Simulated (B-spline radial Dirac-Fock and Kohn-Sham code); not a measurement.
# Compton profile of Ac⁺

System: the Ac⁺ ion, configuration [Rn] 7s2.

Level of theory: the impulse approximation on Dirac-Fock densities; a radial B-spline solver. pz is in atomic units of momentum; subshell profiles are per electron, for a selection of subshells; open shells are spread over both j values by their weights.

```
  pz  J total   J 3d3/2   J 4d5/2   J 4f5/2   J 7s1/2
   0    13.32    0.0254    0.0640    0.0505      1.64
 0.1    12.92    0.0254    0.0640    0.0505      1.46
0.14    12.57    0.0254    0.0640    0.0505      1.30
0.19    12.07    0.0254    0.0640    0.0505      1.06
0.27    11.21    0.0254    0.0640    0.0505     0.690
0.38    10.25    0.0254    0.0640    0.0505     0.317
0.52    9.453    0.0254    0.0640    0.0505     0.127
0.73    8.578    0.0254    0.0640    0.0505    0.0995
   1    7.402    0.0254    0.0640    0.0505    0.0692
 1.4    6.110    0.0254    0.0640    0.0505    0.0170
   2    5.125    0.0254    0.0638    0.0505   0.00716
 2.7    4.159    0.0254    0.0632    0.0503   0.00473
 3.8    3.004    0.0254    0.0597    0.0495  0.000944
 5.3    2.300    0.0253    0.0487    0.0456  0.000666
 7.4    1.640    0.0249    0.0273    0.0350  0.000198
  10    1.034    0.0233   0.00928    0.0207  7.85e-05
  14   0.5777    0.0187   0.00260   0.00745  4.32e-05
  20   0.2909    0.0103   0.00224   0.00144  7.71e-06
  28   0.1372   0.00364   0.00100  0.000176  5.93e-06
  39  0.05933  0.000781  0.000214  1.41e-05  1.34e-06
  54  0.02430  0.000112  2.76e-05    < 1e-6    < 1e-6
```

J(0) = 13.32. The 7s1/2 subshell gives the largest part, 25 %.

Mean momentum ⟨p⟩ by subshell (a.u.): 1s1/2 105, 2s1/2 37.2, 2p1/2 48.4, 2p3/2 39.7, 3s1/2 18.5, 3p1/2 22.1, 3p3/2 19.5, 3d3/2 23.4, 3d5/2 22.6, 4s1/2 9.85, 4p1/2 11.1, 4p3/2 10.0, 4d3/2 11.2, 4d5/2 10.9, 4f5/2 11.8, 4f7/2 11.6, 5s1/2 4.76, 5p1/2 5.10, 5p3/2 4.61, 5d3/2 4.60, 5d5/2 4.44, 6s1/2 1.99, 6p1/2 2.01, 6p3/2 1.76, 7s1/2 0.683.

Values without a named source are computed, but for edge energies of neutral atoms, which are taken from tables.
